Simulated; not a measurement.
Computed with an electronic-structure code on PBE0-D4/def2-TZVP structures; ΔE is electronic, products minus reactants. CCSD(T)/CBS is the MP2 limit (def2-TZVPP, def2-QZVPP) plus CCSD(T) − MP2 in def2-TZVPP, frozen cores. This one scheme is used for every species. DFT in def2-TZVPP. Each species was taken in one conformer, which may not be the lowest.

Reaction (redistribution): `FBC[SiH3]` + `F[SiH2][SiH3]` → `F[SiH2]BC[SiH3]` + `F[SiH3]`

CCSD(T)/CBS gives +7.3 kcal/mol.

(1) Another level gave +9.7 kcal/mol. Which?
A. HF/def2-TZVPP
B. r2SCAN/def2-TZVPP
C. MP2/def2-TZVPP
D. PBE0/def2-TZVPP

Largest T1 diagnostic among the species: 0.012.

## Answers

(1) B. r2SCAN 9.7, HF/def2-TZVPP 8.1, PBE0 10.8, MP2/def2-TZVPP 7.0 kcal/mol.

The D4 term adds −0.9 kcal/mol with B3LYP and −0.5 kcal/mol with PBE0; it sums over pairs of atoms, weighted by their polarisabilities, and B3LYP, whose exchange is more repulsive, gets the larger term.

B3LYP here is the variant with VWN-RPA as its local correlation; programs differ in this.

CCSD(T)/CBS has its own doubt, a few kJ/mol and more with outer-core shells, so smaller differences from it don't rank the levels.

Wall times of runs on species here (5 to 13 atoms): PBE0-D4/def2-TZVPP single point (4 runs), 0.55 to 3.9 s each; CCSD(T)/def2-TZVPP single point (4 runs), 1.4 s to 3.9 min each. They ran on 2 to 4 threads of Arm Neoverse V1 (where recorded). Some hosts were shared, so the times are rough. The program was a development build.
